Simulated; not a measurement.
Results of a calculation; reference values are marked as such.
All-electron atom: Pu22+ in [Xe] 4f14 5d4 (the NIST ground configuration). Level of theory: Dirac Kohn-Sham, BLYP, spin-unpolarised, spherical densities, finite nucleus; open shells fill j = l - 1/2 first; Fermi nuclear charge, rms radius 5.8948 fm (a radial shooting solver on a logarithmic mesh with Libxc functionals).

Radial electron density D(r) = 4 pi r^2 rho(r):

```
   r/bohr * D(r) (the largest magnitude, 183, reaches the edge; | marks zero)
 0.002131 |                  *
 0.002461 |                     *
  0.00282 |                        *
 0.003256 |                            *
 0.003731 |                               *
 0.004274 |                                  *
 0.004936 |                                     *
 0.005656 |                                        *
 0.006479 |                                          *
 0.007483 |                                           *
 0.008573 |                                           *
 0.009822 |                                           *
  0.01134 |                                          *
    0.013 |                                        *
  0.01489 |                                       *
   0.0172 |                                      *
   0.0197 |                                      *
  0.02257 |                                        *
  0.02607 |                                            *
  0.02986 |                                                *
  0.03421 |                                                    *
  0.03951 |                                                      *
  0.04527 |                                                     *
  0.05228 |                                                  *
   0.0599 |                                              *
  0.06862 |                                            *
  0.07925 |                                            *
   0.0908 |                                                *
    0.104 |                                                    *
   0.1201 |                                                    *
   0.1376 |                                                *
   0.1577 |                                         *
   0.1821 |                                  *
   0.2086 |                                *
    0.239 |                                   *
   0.2761 |                                     *
   0.3163 |                                    *
   0.3624 |                             *
   0.4185 |                     *
   0.4794 |              *
   0.5493 |           *
   0.6344 |         *
   0.7268 |       *
   0.8394 |    *
   0.9616 |  *
    1.102 |*
    1.272 *
    1.458 *
     1.67 *
    1.929 *
     2.21 *
```

D(r) has 4 maxima, at r = 0.00850, 0.0408, 0.115, 0.283 bohr, and minima at 0.0175, 0.0720, 0.204 bohr, inside which lie 2.08, 10.87, 30.32 electrons.

Timing: the run behind this took 0.15 s of wall time on one thread (processor not recorded).
